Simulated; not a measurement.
TiBr2(NMe2)2 (C4H12Br2N2Ti). The state is a singlet with charge 0. Geometry PBE0-D4/def2-SVP; atoms count from 1.

Cartesian coordinates in Å:
```
Ti 0.347 1.155 0.170
Br 1.783 2.382 -1.286
Br -0.169 2.345 2.184
N 1.203 -0.410 0.632
C 2.426 -0.185 1.368
C 0.892 -1.790 0.383
H 2.381 -0.645 2.372
H 2.604 0.894 1.512
H 3.300 -0.595 0.829
H -0.039 -1.877 -0.192
H 1.698 -2.281 -0.195
H 0.775 -2.354 1.328
N -1.181 0.622 -0.706
C -1.501 0.725 -2.108
C -2.222 0.055 0.121
H -1.714 -0.272 -2.538
H -0.665 1.170 -2.663
H -2.396 1.355 -2.265
H -1.899 -0.001 1.173
H -3.139 0.672 0.092
H -2.483 -0.967 -0.211
```

(1) Estimate the Mulliken populations from the PBE0/def2-TZVP orbitals of the program.

(2) And the Mayer bond orders between bonded heavy atoms (over 0.3)?

## Answers

(1) 
```json
{"atom": "Ti1", "charge (e)": "0.94", "d electrons": "2.37"}
{"atom": "Br2", "charge (e)": "-0.38", "d electrons": "–"}
{"atom": "Br3", "charge (e)": "-0.40", "d electrons": "–"}
{"atom": "N4", "charge (e)": "-0.30", "d electrons": "–"}
{"atom": "C5", "charge (e)": "-0.26", "d electrons": "–"}
{"atom": "C6", "charge (e)": "-0.30", "d electrons": "–"}
{"atom": "H7", "charge (e)": "0.13", "d electrons": "–"}
{"atom": "H8", "charge (e)": "0.16", "d electrons": "–"}
{"atom": "H9", "charge (e)": "0.13", "d electrons": "–"}
{"atom": "H10", "charge (e)": "0.13", "d electrons": "–"}
{"atom": "H11", "charge (e)": "0.13", "d electrons": "–"}
{"atom": "H12", "charge (e)": "0.13", "d electrons": "–"}
{"atom": "N13", "charge (e)": "-0.38", "d electrons": "–"}
{"atom": "C14", "charge (e)": "-0.29", "d electrons": "–"}
{"atom": "C15", "charge (e)": "-0.28", "d electrons": "–"}
{"atom": "H16", "charge (e)": "0.13", "d electrons": "–"}
{"atom": "H17", "charge (e)": "0.16", "d electrons": "–"}
{"atom": "H18", "charge (e)": "0.13", "d electrons": "–"}
{"atom": "H19", "charge (e)": "0.16", "d electrons": "–"}
{"atom": "H20", "charge (e)": "0.14", "d electrons": "–"}
{"atom": "H21", "charge (e)": "0.13", "d electrons": "–"}
```
Mulliken values and Mayer orders depend strongly on the basis.

(2) Ti1–Br2 1.01 (2.38 Å); Ti1–Br3 0.99 (2.40 Å); Ti1–N4 1.23 (1.84 Å); Ti1–N13 1.22 (1.84 Å); N4–C5 0.92 (1.44 Å); N4–C6 0.98 (1.44 Å); N13–C14 0.96 (1.44 Å); N13–C15 0.92 (1.45 Å).
